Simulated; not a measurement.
A set of 12 reactions (ligand exchange), with CCSD(T)/CBS values in kJ/mol:

```
                                                                              reaction      ΔE
                                 `O[SiH](F)[SiH2]Cl` + H–F → `O[SiH](F)F` + `[SiH3]Cl`  -174.6
                                  `CO[SiH2]S[SiH2]O` + HCl → `CO[SiH2]S[SiH2]Cl` + H₂O     8.5
       `C=C([SiH3])[SiH3]` + `B[SiH](O)[SiH3]` → `B[SiH]([SiH3])O[SiH3]` + `C=C[SiH3]`  -100.2
                                `CS[SiH3]` + `N[SiH](N)O` → `N[SiH](N)O[SiH3]` + CH₃SH   -49.2
                                      `CO[Si](C)(N)Cl` + H–F → `C[Si](N)(F)Cl` + CH₃OH   -35.5
                                  `[F][Al]([F])[Br]` + HBr → `[F][Al]([Br])[Br]` + H–F    17.9
                                               `N[SiH](N)F` + NH₃ → `N[SiH](N)N` + H–F    96.1
                         `[SiH3]N[SiH2][SiH2]Cl` + H₂S → `[SiH3]N[SiH2]S` + `[SiH3]Cl`   -73.2
                     `C=C[SiH2][SiH2]S` + `O[SiH2]O` → `O[SiH2]O[SiH2]S` + `C=C[SiH3]`  -114.6
                `[OH][GeH2][CH2][SiH](O)Cl` + CH₃OH → `C[O][GeH2][OH]` + `C[SiH](O)Cl`   -22.6
`[OH][GeH2][CH2][SiH](O)Cl` + `N[SiH](O)F` → `[OH][GeH2][NH][SiH](O)F` + `C[SiH](O)Cl`   -22.9
                                                     `N[AsH]O` + H₂S → `N[AsH]S` + H₂O   -25.0
```

Gas-phase electronic energies from the program, PBE0-D4/def2-TZVP geometries. CBS: MP2 limit from def2 TZ/QZ plus the TZ coupled-cluster correction, frozen cores. This one scheme is used for every species. Functionals use def2-TZVPP. B3LYP here is the variant with VWN-RPA as its local correlation; programs differ in this. For As, Br, Ge outer-core shells are correlated without core-valence functions, which leaves a few kJ/mol of doubt a bond. Scalar relativity is left out up to krypton. Each species was taken in one conformer, which may not be the lowest.

Question: Give the mean, mean absolute and largest difference (level minus CCSD(T)/CBS, kJ/mol) for: r2SCAN-D4, PBE0-D4, B3LYP-D4, ωB97X-V, ωB97M-V, PBE, r2SCAN, B3LYP, MP2/def2-TZVPP, SCS-MP2/def2-TZVPP, CCSD/def2-TZVPP, HF/CBS(def2), MP2/CBS(def2), CCSD/CBS(def2). (Estimate.)

Answer: The calculation gave: 
```csv
level,mean,mean absolute,largest
r2SCAN-D4,1.3,3.8,-6.6
PBE0-D4,4.1,6.7,17.0
B3LYP-D4,0.5,3.6,7.0
ωB97X-V,0.7,3.4,9.2
ωB97M-V,-0.3,3.2,5.8
PBE,6.1,8.5,24.4
r2SCAN,0.9,4.5,-8.9
B3LYP,-1.5,7.6,-14.0
MP2/def2-TZVPP,-1.5,3.1,-8.6
SCS-MP2/def2-TZVPP,-3.1,6.8,-14.0
CCSD/def2-TZVPP,-1.2,5.0,-9.1
HF/CBS(def2),-12.6,20.0,-39.7
MP2/CBS(def2),-1.9,3.4,-8.6
CCSD/CBS(def2),-1.6,2.4,-4.9
```

The largest T1 diagnostic in the set is 0.014, for `B[SiH](O)[SiH3]` (customary mark 0.02).

CCSD(T)/CBS is a level of theory with its own doubt, and the functionals carry their triple-zeta basis error, so these figures describe this set and don't rank the functionals.

Wall-clock times of runs on species here (2 to 14 atoms): PBE0-D4/def2-TZVPP single point (38 runs), 0.15 to 10 s each on 2 to 4 threads, plus one NVIDIA H100 GPU for 6 of the runs; r2SCAN-D4/def2-TZVPP single point (38 runs), 0.45 to 9.5 s each on 2 to 4 threads, plus one NVIDIA H100 GPU for 6 of the runs; B97M-V/def2-TZVPP single point (28 runs), 0.45 to 15 s each on 2 to 4 threads; wB97M-V/def2-TZVPP single point (38 runs), 0.55 to 25 s each on 2 to 4 threads, plus one NVIDIA H100 GPU for 6 of the runs; CCSD(T)/def2-TZVPP single point (38 runs), 0.25 s to 11 min each on 2 to 4 threads, plus one NVIDIA H100 GPU for 7 of the runs; PBE0-D4/def2-TZVP vibrational analysis (28 runs), 0.8 s to 5.7 min each on 2 to 4 threads. They ran on various AMD EPYC, Arm Neoverse and Intel Xeon processors (where recorded). Some hosts and some GPUs were shared, and the program was a development build.
